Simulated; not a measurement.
Ru(C5H4vinyl)2 (C14H14Ru) was relaxed with PBE0-D4 (def2-SVP) in these states: neutral singlet, neutral triplet. The geometries follow in no particular order.

In the def2 sets Ru takes a core potential; there is no spin–orbit coupling.

A:

```xyz
29

Ru    0.0073    0.1397   -0.1488
C    -1.0014   -1.2494   -1.4882
C    -2.4483   -1.3195   -1.6729
C    -3.2564   -2.2714   -1.1918
C    -0.1139   -0.4046   -2.2413
C     1.2189   -0.6242   -1.7813
C     1.1690   -1.5963   -0.7345
C    -0.1945   -1.9782   -0.5492
H    -2.8770   -0.5077   -2.2721
H    -4.3326   -2.2424   -1.3768
H    -2.8747   -3.1101   -0.6021
H    -0.4153    0.2683   -3.0432
H     2.1167   -0.1399   -2.1624
H     2.0217   -1.9742   -0.1721
H    -0.5599   -2.7011    0.1783
C     1.0144    1.5124    1.2089
C     2.4637    1.6348    1.3399
C     3.2020    1.1763    2.3573
C     0.2048    2.2532    0.2794
C    -1.1576    1.8687    0.4591
C    -1.2038    0.8808    1.4912
C     0.1298    0.6566    1.9499
H     2.9586    2.1630    0.5166
H     4.2860    1.3099    2.3711
H     2.7530    0.6569    3.2092
H     0.5758    2.9986   -0.4230
H    -2.0123    2.2608   -0.0901
H    -2.0996    0.3816    1.8582
H     0.4255   -0.0424    2.7306
```

B:

```xyz
29

Ru   -0.074   -0.180   -0.079
C     1.770   -0.203   -1.742
C     3.062   -0.827   -1.619
C     4.188   -0.257   -1.141
C     0.567   -0.849   -2.169
C    -0.499    0.106   -2.221
C    -0.002    1.324   -1.673
C     1.359    1.094   -1.286
H     3.110   -1.867   -1.963
H     5.125   -0.816   -1.098
H     4.208    0.778   -0.790
H     0.506   -1.876   -2.532
H    -1.491   -0.066   -2.635
H    -0.538    2.268   -1.586
H     2.015    1.846   -0.849
C    -1.912   -0.140    1.592
C    -3.227    0.426    1.446
C    -3.601    1.683    1.764
C    -1.513   -1.447    1.167
C    -0.147   -1.676    1.536
C     0.362   -0.451    2.053
C    -0.697    0.514    1.987
H    -3.984   -0.255    1.039
H    -4.631    2.016    1.624
H    -2.896    2.409    2.181
H    -2.185   -2.201    0.755
H     0.384   -2.624    1.461
H     1.359   -0.275    2.454
H    -0.618    1.546    2.327
```

Question: Judge from the bond lengths which geometry belongs to which state (an estimate).

Answer: A is the neutral singlet (Ru1–C2 2.177 Å, Ru1–C16 2.178 Å, Ru1–C19 2.166 Å); B is the neutral triplet (Ru1–C2 2.484 Å, Ru1–C16 2.484 Å, Ru1–C19 2.286 Å).

The restricted singlet is unstable towards broken spin symmetry in Hartree–Fock (as tested in another run); at PBE0-D4/def2-SVP this wasn't settled. At PBE0-D4/def2-SVP a singlet lies 2.22 eV below the neutral triplet.

Of two timed runs behind this (PBE0-D4/def2-SVP relaxation; inputs of 29 atoms), the shorter took 2.3 min of wall time and the longer 3.9 min, on 4 threads of Arm Neoverse V2. Launch command: `dft run in.yaml --threads 4 --pin off --events-out ev --progress --plain --max-ram 6963MiB`. The hosts were shared with other jobs. The program was a development build.
